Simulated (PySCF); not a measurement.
## Radial density of Np⁺ (neptunium, charge +1)

B97-3, [Rn] 5f3 6d1 7s2, one real determinant (an excited configuration). All numbers are calculated (PySCF 2.14, scalar relativity by spin-free X2C-1e, in cc-pVDZ-X2C).

```tsv
r (bohr)	4πr²ρ (e/bohr)	4πr²(ρα − ρβ)
0.0110	132.3	0.0004
0.0184	118.6	0.0008
0.0310	165.9	0.0032
0.0521	169.6	0.0118
0.0877	153.6	0.0668
0.147	151.6	0.3344
0.248	119.7	0.6634
0.417	74.60	0.0083
0.702	38.50	1.6808
1.18	15.22	2.5556
1.99	5.531	1.1439
3.34	1.181	0.2829
5.62	0.1921	0.0115
9.45	0.0001717	0.0001
```

Densities and radii are taken from the X2C orbitals without a picture-change correction, which distorts them close to the nucleus.

⟨L²⟩ = 40.30 against 72 for a pure L term, so this real determinant mixes terms. Spin-orbit coupling, absent here, splits the open shell strongly.
